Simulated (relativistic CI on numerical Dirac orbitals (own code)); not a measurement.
**Sensitivity of the levels of Pa LXVII to α and to the nuclear radius**

These numbers are calculated, not measured: Dirac-Coulomb-Breit CI, orbitals from a KLI potential per configuration, derivatives by finite differences, unscaled Slater integrals, QED left out (own radial code, finite nucleus).

Configuration list (outside the closed core [Ne]): 3s2.3p6.3d7, 3s2.3p5.3d8, 3s2.3p4.3d9, 3s.3p6.3d8, 3p6.3d9, 3s.3p5.3d9, 3s2.3p6.3d6.4s, 3s2.3p6.3d6.4p. Levels of other configurations are missing.

With x = (α/α₀)² − 1 an excitation energy changes as ω = ω₀ + qx; K = 2q/ω₀ is the relative enhancement. Terms are leading LS components, so labels can repeat. The field-shift factor is F = δν/δ⟨r²⟩ for the transition from the lowest level.

Lowest level 3s2.3p6.3d7 4F_9/2.

| Level | ω₀ (cm⁻¹) | q (cm⁻¹) | F (GHz/fm²) |
| --- | --- | --- | --- |
| 3s2.3p6.3d7 2P_3/2 | 141225 | 20630 | -0.246 |
| 3s2.3p6.3d7 2D_5/2 | 226165 | 33220 | 3.62 |
| 3s2.3p6.3d7 4F_7/2 | 1454634 | 1.54e+06 | 102 |
| 3s2.3p6.3d7 4F_9/2 | 1516489 | 1.52e+06 | 102 |
| 3s2.3p6.3d7 4P_3/2 | 1564999 | 1.553e+06 | 104 |
| 3s2.3p6.3d7 4P_5/2 | 1591274 | 1.554e+06 | 104 |
| 3s2.3p6.3d7 2P_1/2 | 1597976 | 1.547e+06 | 101 |
| 3s2.3p6.3d7 2H_11/2 | 1602835 | 1.509e+06 | 104 |
| 3s2.3p6.3d7 2F_7/2 | 1691255 | 1.539e+06 | 104 |
| 3s2.3p6.3d7 2F_5/2 | 1731126 | 1.536e+06 | 104 |
| 3s2.3p6.3d7 2D_3/2 | 1935718 | 1.559e+06 | 109 |
| 3s2.3p6.3d7 4F_5/2 | 2979395 | 3.073e+06 | 204 |
| 3s2.3p6.3d7 4P_3/2 | 3029467 | 3.084e+06 | 204 |
| 3s2.3p6.3d7 2H_9/2 | 3066733 | 3.051e+06 | 206 |
| 3s2.3p6.3d7 4P_1/2 | 3087328 | 3.081e+06 | 203 |
| 3s2.3p6.3d7 2G_7/2 | 3094498 | 3.051e+06 | 204 |
| 3s2.3p6.3d7 2D_5/2 | 3369708 | 3.083e+06 | 209 |
| 3s2.3p6.3d7 2D_3/2 | 4574108 | 4.614e+06 | 306 |
| 3s2.3p5.3d8 4G°_11/2 | 5131247 | 1.815e+06 | 211 |
| 3s2.3p5.3d8 2D°_5/2 | 5260265 | 1.831e+06 | 205 |
| 3s2.3p5.3d8 2F°_7/2 | 5273675 | 1.832e+06 | 203 |
| 3s2.3p5.3d8 4F°_9/2 | 5336292 | 1.822e+06 | 212 |
| 3s2.3p5.3d8 2P°_1/2 | 5471920 | 1.849e+06 | 215 |

At this charge energies of transitions that change n are usually good to better than 1 %, and those within a shell (Δn = 0) to a few per cent.

Question: Which transition from the lowest level has the largest |K|?

Answer: 3s2.3p6.3d7 4F_7/2 at 1454634 cm⁻¹, K = 2.12.
